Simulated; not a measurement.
Isolated molecules relaxed with PBE0-D4/def2-TZVP; ΔE leaves out vibrations. CCSD(T)/CBS adds triple-zeta CCSD(T) − MP2 to the extrapolated MP2 energy (def2 sets, frozen cores). This one scheme is used for every species. DFT in def2-TZVPP. Each species was taken in one conformer, which may not be the lowest.

`CCO[SiH2]C` + NH₃ → `CCO[SiH2]N` + CH₄  (ligand exchange at the Si–C bond)

`CCO[SiH2]C`:

Z-matrix (Å, degrees):
```
C
C 1 1.512
H 1 1.092 2 111.2
H 1 1.092 2 110.4 3 120.1
H 1 1.093 2 110.4 3 -120.0
O 2 1.413 1 111.8 3 -62.7
H 2 1.094 1 110.2 3 178.4
H 2 1.099 1 110.3 3 60.5
Si 6 1.645 2 123.9 1 89.6
C 9 1.856 6 107.4 2 172.9
H 9 1.493 6 109.2 2 51.7
H 9 1.493 6 111.1 2 -66.2
H 10 1.092 9 110.8 6 -60.1
H 10 1.092 9 110.6 6 60.1
H 10 1.093 9 110.4 6 179.9
```

NH₃:

```xyz
4

N    -0.104    0.137    0.223
H     0.306   -0.751    0.486
H    -0.820   -0.058   -0.466
H     0.619    0.672   -0.242
```

`CCO[SiH2]N`:

```xyz
14

C     1.651   -1.568    0.631
C     0.463   -0.638    0.643
O     0.148   -0.259   -0.680
Si   -1.189    0.619   -1.065
N    -1.282    2.196   -0.421
H     2.515   -1.076    0.180
H     1.428   -2.465    0.051
H     1.913   -1.867    1.648
H     0.687    0.255    1.242
H    -0.400   -1.134    1.109
H    -1.136    0.688   -2.542
H    -2.395   -0.083   -0.547
H    -0.671    2.942   -0.707
H    -1.732    2.389    0.457
```

CH₄:

Cartesian coordinates in Å:
```
C 0.000 0.000 0.000
H 0.301 0.491 0.925
H 0.267 -1.055 0.046
H 0.509 0.468 -0.842
H -1.078 0.097 -0.128
```

```tsv
level	ΔE (kcal/mol)
PBE0-D4	-15.4
ωB97X-V	-16.2
B2PLYP	-17.2
r2SCAN	-16.4
MP2/def2-TZVPP	-16.7
CCSD/def2-TZVPP	-16.3
MP2/def2-QZVPP	-16.8
CCSD/CBS(def2)	-16.4
```

Question: What does CCSD(T)/CBS give? (Best estimate.)

Answer: the program gave: -16.2 kcal/mol. The listed levels differ from it by 0.8, 0.0, -1.0, -0.2, -0.5, -0.1, -0.6, -0.2 kcal/mol.

Largest T1 diagnostic among the species: 0.011.

In def2-TZVPP, CCSD(T) changes the Hartree–Fock value by +2.2 kcal/mol (the triples alone add +0.2 kcal/mol) and MP2 changes it by +1.6 kcal/mol.

CCSD(T)/CBS has its own doubt, a few kJ/mol and more with outer-core shells, so smaller differences from it don't rank the levels.

Wall-clock times of runs on species here (4 to 15 atoms): PBE0-D4/def2-TZVPP single point (4 runs), 0.25 to 6.5 s each on 2 to 4 threads, plus one NVIDIA H100 GPU for one of the runs; PBE0-D4/def2-TZVP vibrational analysis (2 runs), 1.7 to 7.5 s each on 2 threads; CCSD(T)/def2-QZVPP single point (2 runs), 4.8 to 10 s each on 2 threads; MP2/def2-QZVPP single point (2 runs), 8.5 to 46 s each on 2 to 4 threads, plus one NVIDIA H100 GPU for one of the runs. They ran on AMD EPYC 7R13 or Arm Neoverse V1 (where recorded). Some hosts and some GPUs were shared, so the times are rough. The program was a development build.
